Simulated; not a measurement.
Consider the ligand exchange at the In–N bond: `O=C=[N][InH2]` + `O[SiH3]` → `[SiH3][O][InH2]` + `N=C=O`.

Isolated molecules relaxed with PBE0-D4/def2-TZVP; ΔE leaves out vibrations. CCSD(T)/CBS adds triple-zeta CCSD(T) − MP2 to the extrapolated MP2 energy (def2 sets, frozen cores). This one scheme is used for every species. DFT in def2-TZVPP. HSE06 is defined as in plane-wave codes. def2 core potentials past Kr. For In outer-core shells are correlated without core-valence functions, which leaves a few kJ/mol of doubt a bond. Each species was taken in one conformer, which may not be the lowest.

`O=C=[N][InH2]`:

Cartesian coordinates in Å:
```
O 1.108 1.092 2.408
C 0.675 0.410 1.560
N 0.239 -0.339 0.730
In -0.516 -0.374 -1.171
H -0.928 -1.958 -1.635
H -0.578 1.169 -1.892
```

`O[SiH3]`:

```xyz
6

O     1.022    0.282    0.720
Si   -0.345   -0.177   -0.077
H     1.624    0.876    0.271
H    -1.202    0.993   -0.416
H    -1.070   -1.080    0.845
H    -0.029   -0.893   -1.343
```

`[SiH3][O][InH2]`:

Cartesian coordinates in Å:
```
Si 1.020 -0.848 -0.502
O 0.368 0.571 -0.064
In -1.347 1.260 0.681
H 0.070 -1.984 -0.292
H 2.247 -1.133 0.294
H 1.396 -0.834 -1.944
H -1.266 2.948 0.878
H -2.487 0.019 0.948
```

`N=C=O`:

```xyz
4

N    -0.496    0.573   -0.109
C     0.405   -0.157    0.231
O     1.313   -0.753    0.638
H    -1.222    0.337   -0.760
```

| level | ΔE (kcal/mol) |
| --- | --- |
| PBE-QIDH | 5.5 |
| revPBE | 3.7 |
| BLYP | 2.9 |
| PBE0 | 4.9 |
| HSE06 | 4.9 |
| CCSD/def2-SVP | 3.7 |
| CCSD/def2-TZVPP | 5.3 |
| MP2/def2-QZVPP | 4.9 |

(1) What does CCSD(T)/CBS give? (An estimate is asked.)

Largest T1 diagnostic among the species: 0.018.

## Answers

(1) The program gave: +4.3 kcal/mol. The listed levels differ from it by 1.2, -0.6, -1.4, 0.6, 0.6, -0.6, 1.0, 0.6 kcal/mol.

In def2-TZVPP, CCSD(T) changes the Hartree–Fock value by −2.6 kcal/mol (the triples alone add −0.5 kcal/mol) and MP2 changes it by −2.1 kcal/mol. At CCSD(T), def2-SVP lies −1.0 kcal/mol from the extrapolated value and def2-TZVPP +0.6 kcal/mol.

CCSD(T)/CBS has its own doubt, a few kJ/mol and more with outer-core shells, so smaller differences from it don't rank the levels.

Wall-clock times of runs on species here (4 to 8 atoms): CCSD(T)/def2-SVP single point (4 runs), 0.4 to 3.5 s each on 2 to 4 threads; PBE0-D4/def2-TZVPP single point (4 runs), 0.8 to 3.9 s each on 2 to 4 threads; MP2/def2-QZVPP single point (3 runs), 3.8 to 17 s each on 2 to 4 threads; PBE0-D4/def2-TZVP relaxation (4 runs), 6 to 81 s each on 2 to 4 threads; PBE0-D4/def2-TZVP vibrational analysis (4 runs), 16 s to 1.8 min each on 2 to 4 threads; CCSD(T)/def2-QZVPP single point, 28 s on 2 threads. The processor was Intel Xeon 6975P-C (where recorded). Some hosts were shared, so the times are rough. The program was a development build.
